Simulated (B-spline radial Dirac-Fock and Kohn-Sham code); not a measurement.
# Magnetic form factor of the 3d shell of Hs⁸⁶⁺

System: the Hs⁸⁶⁺ ion in the configuration 1s2 2s2 2p6 3s2 3p6 3d4 (predicted ground configuration).

Method: configuration-average Dirac-Fock orbitals. Computed with a radial atomic solver. ⟨j_K⟩ is the integral of the 3d radial density with the spherical Bessel function j_K(4πsr), s = sin θ/λ.

| s (Å⁻¹) | ⟨j0⟩ | ⟨j2⟩ | ⟨j4⟩ |
| --- | --- | --- | --- |
| 0 | 1.0000 | 0.0000 | 0.0000 |
| 0.05 | 0.9998 | 0.0001 | 0.0000 |
| 0.1 | 0.9990 | 0.0004 | 0.0000 |
| 0.15 | 0.9978 | 0.0009 | 0.0000 |
| 0.2 | 0.9962 | 0.0015 | 0.0000 |
| 0.25 | 0.9940 | 0.0024 | 0.0000 |
| 0.3 | 0.9914 | 0.0034 | 0.0000 |
| 0.35 | 0.9883 | 0.0047 | 0.0000 |
| 0.4 | 0.9848 | 0.0061 | 0.0000 |
| 0.45 | 0.9808 | 0.0077 | 0.0000 |
| 0.5 | 0.9763 | 0.0094 | 0.0000 |
| 0.6 | 0.9660 | 0.0135 | 0.0001 |
| 0.7 | 0.9541 | 0.0182 | 0.0001 |
| 0.8 | 0.9404 | 0.0235 | 0.0002 |
| 0.9 | 0.9252 | 0.0294 | 0.0004 |
| 1 | 0.9085 | 0.0359 | 0.0006 |
| 1.1 | 0.8904 | 0.0428 | 0.0008 |
| 1.2 | 0.8709 | 0.0501 | 0.0011 |
| 1.4 | 0.8285 | 0.0659 | 0.0020 |
| 1.6 | 0.7821 | 0.0826 | 0.0033 |

Radial moments of the shell: ⟨r²⟩ = 0.01302, ⟨r⁴⟩ = 0.0002839, ⟨r⁶⟩ = 9.311e-06 in powers of bohr.
